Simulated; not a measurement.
The cluster C22⁺: single points at one geometry.

```yaml
crystal:
  periodic: [false, false, false]
  atoms:
    - {symbol: C, position_ang: [-2.176007, -2.069770, 0.344780]}
    - {symbol: C, position_ang: [0.462432, 2.672869, 0.169957]}
    - {symbol: C, position_ang: [-1.452319, -3.161198, -0.117844]}
    - {symbol: C, position_ang: [-3.854677, -0.331623, -0.302877]}
    - {symbol: C, position_ang: [1.822765, 2.437018, -0.103777]}
    - {symbol: C, position_ang: [-0.798621, 3.145034, -0.142451]}
    - {symbol: C, position_ang: [1.944768, -2.042916, 0.022140]}
    - {symbol: C, position_ang: [2.938546, -1.092037, -0.249983]}
    - {symbol: C, position_ang: [3.730137, 1.132957, -1.095964]}
    - {symbol: C, position_ang: [1.806862, -0.788023, 0.606560]}
    - {symbol: C, position_ang: [-3.106829, 2.076579, -0.445763]}
    - {symbol: C, position_ang: [-1.354844, -1.169416, 1.072470]}
    - {symbol: C, position_ang: [-3.391136, -1.467297, -0.072174]}
    - {symbol: C, position_ang: [3.005891, 2.094999, -0.630228]}
    - {symbol: C, position_ang: [1.110583, -3.103024, -0.273834]}
    - {symbol: C, position_ang: [-3.735646, 0.993776, -0.462187]}
    - {symbol: C, position_ang: [3.711157, -0.109940, -0.727573]}
    - {symbol: C, position_ang: [-1.985752, 2.795813, -0.310259]}
    - {symbol: C, position_ang: [-0.416462, -0.384913, 1.226705]}
    - {symbol: C, position_ang: [0.865743, 0.165003, 1.017505]}
    - {symbol: C, position_ang: [1.022790, 1.522947, 0.677962]}
    - {symbol: C, position_ang: [-0.149392, -3.316850, -0.203166]}
basis:
  gaussian: {orbitals: def2-SVP, initial_orbitals: start.molden}
total_charge: 1
magnetization: {spin_polarized: true, initial_magnetization: 1}
correlation: {method: mp2}
scf: {omitted_lower_state_checks: [starts]}
output: {orbitals: {seedname: orbitals}}
```

The file start.molden holds the orbitals of an earlier run on this structure, at another level or in another basis.

```sh
$ dft run in.yaml --threads 2 --pin off --events-out ev --progress --plain --max-ram 22528MiB --backend cuda --devices 0, --max-vram 18GiB
```

Output, abridged:

```
Functional definition: HF
  name "HF"
  cite "Fock, Z. Phys. 61, 126 (1930) doi:10.1007/BF01340294"
  parent pbe
  exchange = exact_x
  correlation = 0
these checks for a lower state are left out or cut short: starts
3211 factors; integrals over basis functions are off by at most 9.8e-4 eV
mean field evaluation 1: about -22617.2340 eV, gradient 2.7e1 eV
mean field evaluation 2: about -22620.8541 eV, gradient 3.4e0 eV
mean field evaluation 4: about -22623.0947 eV, gradient 5.0e0 eV
mean field evaluation 8: about -22623.6097 eV, gradient 6.9e-1 eV
mean field -22623.63321492 eV, -831.4031857989 hartree, gradient 9.0e-6 eV, S^2 4.956200; 0 other end points of the search recorded, 0 dependent functions left out
22 core orbitals not correlated: weight in the atoms' cores, before any rotation towards them, 1.000 or more for the frozen orbitals, at most 0.000 for the correlated occupied ones
reference -22623.63321492 eV, -831.4031857989 hartree; 44, 43 occupied and 242, 243 virtual orbitals, 3211 factors
second order -65.34144094 eV of doubles, -0.00000000 eV of singles
Total energy: -22688.97465586 eV, -833.8044394634 hartree
Checks for a lower state left out: starts
```

Hardware: 2 threads of AMD EPYC 7R13 on a shared host and a share (18 GiB) of an NVIDIA H100 80GB HBM3. Wall time 5 s, peak host memory 0.93 GiB.

Geometry: r2SCAN-D4/def2-SVP.

Correlated methods freeze 22 core orbitals. The charge 1 doublet is spin-contaminated (final ⟨S²⟩ up to 4.96, 0.75 for a pure state). Another isomer (doublet) lies 0.95 eV lower at PBE0-D4/def2-TZVP; other spin states weren't run for this one.
